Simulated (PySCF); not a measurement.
BBr2, charge +1, singlet, geometry from GFN2-xTB (a state made from the parent by changing its charge).

Here is a job for PySCF.
```python
from pyscf import gto, scf, mcscf
import numpy

mol = gto.M(
    atom='''
Br   -0.00000000   -0.00000000   -1.74085431
B     0.00000000    0.00000000    0.00000000
Br    0.00000000    0.00000000    1.74085431
''',
    basis='6-31g',
    charge=1,
    verbose=4,
)

mf = scf.RHF(mol)
mf.kernel()
mc = mcscf.CASCI(mf, 6, 4)
mc.fix_spin_(ss=0.0)
mc.kernel()
occ = numpy.linalg.eigvalsh(mc.fcisolver.make_rdm1(mc.ci, mc.ncas, mc.nelecas))[::-1]
ss = mc.fcisolver.spin_square(mc.ci, mc.ncas, mc.nelecas)[0]
print('natural occupations', occ.round(4), ' <S^2>', round(ss, 4))
```

### Question
Estimate the SCF-reference HOMO energy that CASCI(4,6)/6-31G (PySCF) returns for this input.

### Answer
-18.34 eV

### Question
Give the natural occupations of the active orbitals at the level CASCI(4,6)/6-31G.

### Answer
1.99, 1.99, 0.01, 0.01, 0.00, 0.00

### Question
What is the computed total energy (CASCI(4,6)/6-31G)?

### Answer
-5168.491641 Ha
